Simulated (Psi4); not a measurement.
H$_{2}$BClF$_{2}$S, singlet, at the geometry of the source list. Base run: CCSD(T)/cc-pVDZ run with Psi4 1.11.

Input for Psi4:
```
memory 2 GB

molecule mol {
0 1
  B     0.842900    0.562700   -0.165600
  F     1.728300   -0.239600   -0.735300
  F     0.853400    0.550200    1.165200
  Cl    0.270200    1.975200   -1.003000
  S    -1.100600   -0.958200   -0.354100
  H    -0.729000   -1.709900    0.682700
  H    -1.865200   -0.180400    0.410100
}

set basis cc-pvdz
set reference rhf
set freeze_core true

energy('ccsd(t)')
print_variables()
```

Question: The base was run again with changes. Order these runs by total energy, lowest first: method = mp3 | method = ccsd | method = mp4.

Answer: method = mp4 (ΔE vs base (mEh) -1.926), method = ccsd (ΔE vs base (mEh) 16.089), method = mp3 (ΔE vs base (mEh) 24.447)
